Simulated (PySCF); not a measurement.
Order these species by their calculated properties.

All species are isolated and taken at one optimised geometry, non-relativistic unless stated; the electronic structure was computed with PySCF and density fitting.

The conformers computed, where there is a choice (atom-mapped SMILES and torsion angles):
- `[CH:1]#[C:2]/[CH:3]=[C:4](\[C:5]#[N:6])[O:7][SiH2:8][OH:9]`: C3–C4–O7–Si8 -177°, C4–O7–Si8–O9 -176°, H–O9–Si8–O7 -40°
- `[CH3:1][CH2:2][CH2:3][O:4][CH3:5]`: C1–C2–C3–O4 180°, C2–C3–O4–C5 180°
- `[F:1][CH2:2][C:3]1=[CH:4][C@@H:5]1[F:6]`: F1–C2–C3–C4 -7°
- `[CH:1]#[C:2][c:3]1[n:4][cH:5][c:6]([O:7][SiH3:8])[o:9]1`: C5–C6–O7–Si8 180°
- `[N:1]#[C:2]/[CH:3]=[CH:4]/[C:5](=[O:6])[SiH2:7][CH:8]=[O:9]`: C3–C4–C5–O6 -20°, C4–C5–Si7–C8 58°, C5–Si7–C8–O9 -59°
- `[CH3:1][CH2:2][C@H:3]([CH3:4])[OH:5]`: C1–C2–C3–C4 -68°, H–O5–C3–C2 64°
- `[N:1]#[C:2][c:3]1[cH:4][cH:5][c:6]([O:7][SiH3:8])[o:9]1`: C5–C6–O7–Si8 -179°

(1) Rank by lowest triplet excitation (Tamm–Dancoff), lowest first (TDA CAM-B3LYP/def2-SVPD at GFN2-xTB geometries).
A. `CC(F)(F)Cl`
B. `N#C/C=C/C(=O)[SiH2]C=O`
C. `o1c(O[SiH3])cnc1C#C`
D. `FCC1=C[C@@H]1F`
E. `C1=CC2=C(C=N1)O[SiH2]O2`
F. `CCCOC`
G. `C#C/C=C(\C#N)O[SiH2]O`

(2) Give the two extremes of that set in kJ/mol.

(3) Rank by smallest rotational constant, highest first (GFN2-xTB).
A. `C1(CF)[C@H](C=1)F` (C4H4F2)
B. `N=O` (HNO)
C. `CC[C@H](C)O` (C4H10O)
D. `C(/C#N)=C\C(=O)[SiH2]C=O` (C5H5NO2Si)
E. `FCC#CCF` (C4H4F2)
F. `c1(C#C)oc(cn1)O[SiH3]` (C5H5NO2Si)
G. `CCCOC` (C4H10O)

(4) By how much do the two ends of that ranking differ?

(5) Rank by dipole moment, lowest first (CAM-B3LYP/def2-SVPD at GFN2-xTB geometries).
A. `N#CC1=CC=C(O[SiH3])O1`
B. `N#C/C=C/C(=O)[SiH2]C=O`
C. `CCCOC`
D. `FCC1=C[C@@H]1F`
E. `C#Cc1ncc(O[SiH3])o1`
F. `C(F)(C)(F)Cl`

(6) Rank by electronic spatial extent ⟨r²⟩ about the centre of nuclear charge, highest first (CAM-B3LYP/def2-SVPD at GFN2-xTB geometries).
A. `C#Cc1ncc(O[SiH3])o1`
B. `O1[SiH2]Oc2c1ccnc2`
C. `CC(F)(F)Cl`
D. `N#C/C=C/C(=O)[SiH2]C=O`
E. `C(#N)c1oc(cc1)O[SiH3]`
F. `FCC1=C[C@@H]1F`
G. `C#C/C=C(\C#N)O[SiH2]O`

(7) Give the two extremes of that set in Å².

(8) Rank by HOMO energy, highest first (CAM-B3LYP/def2-SVPD at GFN2-xTB geometries).
A. `C#Cc1ncc(O[SiH3])o1`
B. `N#C/C=C/C(=O)[SiH2]C=O`
C. `CC(F)(F)Cl`
D. `FCC1=C[C@@H]1F`
E. `N#Cc1ccc(O[SiH3])o1`
F. `C#C/C=C(\C#N)O[SiH2]O`
G. `O1c2c(O[SiH2]1)cncc2`

(9) Rank by HOMO–LUMO gap, highest first (CAM-B3LYP/def2-SVPD at GFN2-xTB geometries).
A. `C(CC)OC`
B. `C#C/C=C(\C#N)O[SiH2]O`
C. `o1c(O[SiH3])cnc1C#C`
D. `C1(CF)[C@@H](F)C=1`

Answers

(1) B (2.25 eV), G (2.71 eV), C (3.23 eV), E (4.16 eV), D (4.77 eV), A (6.84 eV), F (6.97 eV).

(2) `N#C/C=C/C(=O)[SiH2]C=O`: 217 kJ/mol; `CCCOC`: 673 kJ/mol.

(3) B (39.561 GHz), C (2.665 GHz), G (2.024 GHz), A (1.718 GHz), E (1.207 GHz), F (0.669 GHz), D (0.578 GHz).

(4) By 38.983 GHz, between `N=O` (nitroxyl) and `N#C/C=C/C(=O)[SiH2]C=O`.

(5) C (1.19 D), D (1.45 D), F (2.33 D), E (2.73 D), A (4.61 D), B (4.81 D).

(6) D (1828 bohr²), G (1778 bohr²), A (1602 bohr²), E (1591 bohr²), B (1202 bohr²), F (639 bohr²), C (466 bohr²).

(7) `CC(F)(F)Cl`: 131 Å²; `N#C/C=C/C(=O)[SiH2]C=O`: 512 Å².

(8) A (-7.68 eV), E (-7.95 eV), G (-8.13 eV), F (-8.37 eV), B (-8.94 eV), D (-9.78 eV), C (-10.87 eV).

(9) D (10.51 eV), A (10.29 eV), C (7.66 eV), B (7.31 eV).

Cost: 11 timed runs behind this (inputs of 3 to 15 atoms) took 1 to 63 s of wall time each (median 37 s), on one thread of various Arm Neoverse and Intel Xeon processors (where recorded). Some hosts were shared with other jobs, which can slow a run.
